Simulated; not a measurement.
`CO[SiH](N)F` → `CON` + `F[SiH]`  (silylene formation by 1,1-elimination)

Computed with an electronic-structure code on PBE0-D4/def2-TZVP structures; ΔE is electronic, products minus reactants. CCSD(T)/CBS is the MP2 limit (def2-TZVPP, def2-QZVPP) plus CCSD(T) − MP2 in def2-TZVPP, frozen cores. This one scheme is used for every species. DFT in def2-TZVPP. HSE06 is defined as in plane-wave codes. One conformer a species, not always the lowest.

**Question.** Is it downhill or uphill in electronic energy at CCSD(T)/CBS, and by how much? (Estimate.)

**Answer.** The calculation gave: Uphill: ΔE = +612.1 kJ/mol.

**Question.** What do these levels give: r2SCAN, HSE06, HF/def2-SVP, HF/def2-TZVPP, SCS-MP2/def2-QZVPP, MP2/CBS(def2)? (An estimate is asked.)

**Answer.** The calculation gave: r2SCAN 620.1, HSE06 594.8, HF/def2-SVP 588.3, HF/def2-TZVPP 617.1, SCS-MP2/def2-QZVPP 623.4, MP2/CBS(def2) 645.8 kJ/mol.

Largest T1 diagnostic among the species: 0.015.

From BLYP to BHLYP (50 % exact exchange), in def2-TZVPP and without D4, ΔE moves by +67.4 kJ/mol. At CCSD(T), def2-SVP lies −53.7 kJ/mol from the extrapolated value and def2-TZVPP −11.5 kJ/mol. Leaving LDA and LC-ωPBE aside and taking each functional with its dispersion term where it has one, the values, not all of them listed here, spread over 71.5 kJ/mol, from BLYP-D4 to r2SCAN0-D4. LDA lies +48.4 kJ/mol from PBE without D4.

Wall-clock times of runs on species here (3 to 11 atoms): BLYP-D4/def2-TZVPP single point (3 runs), 0.4 to 1.7 s each; PBE0-D4/def2-TZVP vibrational analysis (3 runs), 3.7 to 87 s each. They ran on 2 to 4 threads of AMD EPYC 7R13 (where recorded). Some hosts were shared with other jobs. The program was a development build.
